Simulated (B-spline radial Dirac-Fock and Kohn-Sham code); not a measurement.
## Scattering functions of Sg¹⁰²⁺

System: seaborgium as Sg¹⁰²⁺, configuration [He] 2s2 (predicted ground configuration).

Input of the calculation (task.json; shells as n, l, electrons):

```json
{"items": [{
  "Z": 106,
  "q": 102,
  "cfg": [[1, 0, 2], [2, 0, 2]],
  "A": 269,
  "rrms": 5.9666,
  "do": ["scatter"],
  "s": [0.0, 0.05, 0.1, 0.15, 0.2, 0.25, 0.3, 0.35, 0.4, 0.45, 0.5, 0.6, 0.7, 0.8, 0.9, 1.0, 1.1, 1.2, 1.4, 1.6, 1.8, 2.0, 2.5, 3.0, 3.5, 4.0, 5.0, 6.0],
  "pz": [0, 0.1, 0.14, 0.2, 0.27, 0.39, 0.54, 0.76, 1.1, 1.5, 2.1, 2.9, 4.1, 5.7, 8.0, 11.0, 16.0, 22.0, 31.0, 43.0, 60.0],
  "hv_scatter": [1000, 2000, 10000, 20000, 30000, 50000, 100000, 200000]
}]}
```

Launch: `python xray_run.py task.json out`

Level of theory: configuration-average Dirac-Fock orbitals; a B-spline atomic structure program. f₀ is the Fourier transform of the spherical electron density, S the Waller-Hartree incoherent function, and s = sin θ/λ.

| s (Å⁻¹) | f₀ | S |
| --- | --- | --- |
| 0 | 4.000 | 0.000 |
| 0.05 | 4.000 | 0.000 |
| 0.1 | 4.000 | 0.001 |
| 0.15 | 3.999 | 0.002 |
| 0.2 | 3.999 | 0.003 |
| 0.25 | 3.998 | 0.005 |
| 0.3 | 3.997 | 0.007 |
| 0.35 | 3.996 | 0.009 |
| 0.4 | 3.994 | 0.012 |
| 0.45 | 3.993 | 0.015 |
| 0.5 | 3.991 | 0.018 |
| 0.6 | 3.987 | 0.026 |
| 0.7 | 3.982 | 0.035 |
| 0.8 | 3.977 | 0.046 |
| 0.9 | 3.971 | 0.058 |
| 1 | 3.964 | 0.071 |
| 1.1 | 3.957 | 0.086 |
| 1.2 | 3.948 | 0.102 |
| 1.4 | 3.930 | 0.137 |
| 1.6 | 3.909 | 0.178 |
| 1.8 | 3.886 | 0.223 |
| 2 | 3.860 | 0.271 |
| 2.5 | 3.785 | 0.409 |
| 3 | 3.698 | 0.564 |
| 3.5 | 3.600 | 0.730 |
| 4 | 3.493 | 0.902 |
| 5 | 3.261 | 1.241 |
| 6 | 3.020 | 1.548 |

f₀ starts at the number of electrons, 4. The sum of ⟨r²⟩ over the electrons is 0.004914 bohr².
